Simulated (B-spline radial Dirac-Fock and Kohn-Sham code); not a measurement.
The computed values come from an atomic code on a B-spline grid: Dirac-Hartree-Slater photoionisation with all multipoles and Dirac-Fock thresholds. Kinetic energies are from the vacuum level. Open shells are spread statistically over j, without multiplet splitting. Without correlation, outer binding energies are uncertain by a few eV, most for open f shells.

Q: A free atom or ion in its tabulated ground configuration is ionised with 2580 eV photons and gives these photoelectron lines. Identify it and assign the lines.

```csv
kinetic energy (eV),relative cross section
1614.2,40.8
1746.5,51.9
1793.4,100.0
2024.7,62.3
2034.0,88.9
2400.1,9.0
2446.6,9.6
2455.2,18.1
2530.1,7.9
2531.3,11.2
2556.0,1.2
2564.1,0.29
2564.8,0.54
```

A: Sb⁺, [Kr] 4d10 5s2 5p2. Binding energies are hν less the kinetic energy: 3s 965.8 eV, 3p1/2 833.5 eV, 3p3/2 786.6 eV, 3d3/2 555.3 eV, 3d5/2 546.0 eV, 4s 179.9 eV, 4p1/2 133.4 eV, 4p3/2 124.8 eV, 4d3/2 49.90 eV, 4d5/2 48.67 eV, 5s 23.97 eV, 5p1/2 15.88 eV, 5p3/2 15.16 eV.

Q: A free atom or ion in its tabulated ground configuration is ionised with 2120 eV photons and gives these photoelectron lines. Identify it and assign the lines.

```
kinetic energy (eV)  relative cross section
              294.8                     9.1
              485.8                     8.2
              818.9                    38.6
             1119.8                    54.8
             1179.6                    81.2
             1577.6                    79.3
             1593.4                   100.0
             1694.0                     3.4
             1773.3                     3.2
             1856.4                    10.9
             1974.5                    11.8
             1987.0                    16.8
             2055.9                    0.73
             2081.3                    0.59
             2094.7                     1.6
             2112.3                     5.5
             2114.0                     6.7
             2114.8                   0.058
```

A: Cf, [Rn] 5f10 7s2. Binding energies are hν less the kinetic energy: 4s 1825.2 eV, 4p1/2 1634.2 eV, 4p3/2 1301.1 eV, 4d3/2 1000.2 eV, 4d5/2 940.4 eV, 4f5/2 542.4 eV, 4f7/2 526.6 eV, 5s 426.0 eV, 5p1/2 346.7 eV, 5p3/2 263.6 eV, 5d3/2 145.5 eV, 5d5/2 133.0 eV, 6s 64.12 eV, 6p1/2 38.67 eV, 6p3/2 25.27 eV, 5f5/2 7.73 eV, 5f7/2 5.99 eV, 7s 5.19 eV.

Q: A free atom or ion in its tabulated ground configuration is ionised with 4000 eV photons and gives these photoelectron lines. Identify it and assign the lines.

```tsv
kinetic energy (eV)	relative cross section
1278.6	23.3
1521.4	33.5
1795.3	69.5
2199.9	72.4
2258.4	100.0
3421.4	6.8
3522.0	8.3
3584.9	15.9
3750.2	11.9
3761.7	16.3
3917.0	1.2
3948.7	1.2
3957.5	2.2
3968.7	2.0
3970.5	2.5
3993.4	0.12
```

A: Ta, [Xe] 4f14 5d3 6s2. Binding energies are hν less the kinetic energy: 3s 2721.4 eV, 3p1/2 2478.6 eV, 3p3/2 2204.7 eV, 3d3/2 1800.1 eV, 3d5/2 1741.6 eV, 4s 578.6 eV, 4p1/2 478.0 eV, 4p3/2 415.1 eV, 4d3/2 249.8 eV, 4d5/2 238.3 eV, 5s 83.01 eV, 5p1/2 51.26 eV, 5p3/2 42.55 eV, 4f5/2 31.34 eV, 4f7/2 29.46 eV, 6s 6.56 eV.

Q: A free atom or ion in its tabulated ground configuration is ionised with 7830 eV photons and gives these photoelectron lines. Identify it and assign the lines.

| kinetic energy (eV) | relative cross section |
| --- | --- |
| 5867.1 | 100.0 |
| 7575.4 | 6.7 |
| 7622.9 | 0.34 |
| 7623.6 | 0.66 |

A: Si⁵⁺, [He] 2s2 2p5. Binding energies are hν less the kinetic energy: 1s 1962.9 eV, 2s 254.6 eV, 2p1/2 207.1 eV, 2p3/2 206.4 eV.

Q: A free atom or ion in its tabulated ground configuration is ionised with 6140 eV photons and gives these photoelectron lines. Identify it and assign the lines.

| kinetic energy (eV) | relative cross section |
| --- | --- |
| 3331.3 | 100.0 |
| 5654.5 | 7.6 |
| 5697.4 | 0.41 |
| 5699.0 | 0.79 |

A: S⁹⁺, [He] 2s2 2p3. Binding energies are hν less the kinetic energy: 1s 2808.7 eV, 2s 485.5 eV, 2p1/2 442.6 eV, 2p3/2 441.0 eV.

Run times: 3 of the runs behind this needed 0.58 to 12 s of wall time each, on one thread of various Arm Neoverse and Intel Xeon processors. The hosts were shared with other jobs, which can slow a run.
